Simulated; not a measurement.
Trial structure: [Zn(OH)2]+, reference geometry (rough parent molecule geometry).

```xyz
5

Zn    -0.0076     0.1866     0.0268
O      1.2419    -0.1387    -1.0903
H      1.7701     0.5381    -1.5089
O     -1.2145    -0.5371     0.9934
H     -1.7899    -0.0490     1.5790
```
Charge +1, spin multiplicity 2.

**Question.** Where does a relaxation with PBE0/def2-TZVP, unrestricted take it?

**Answer.** After 11 energy evaluations the energy has fallen by 7.41 kcal/mol and the intended bonds are there, in a shape that is bent, 172°. The end point (C2v): minimum.

Final distances Zn1–O2 1.776 Å, Zn1–O4 1.776 Å; angles at Zn1 172°.

At the end point <S²> = 0.77. The multiplicity was held at 2; other spin states were not compared, and one may lie lower. Bonds are judged by distance (1.2 times the sum of covalent radii, 1.32 for bridging hydrogen, 1.5 where pieces are held stiffly; atoms across a flat four-ring of two O, N, S or halogen bridges, and doubly bridged s-block atoms, are not joined).
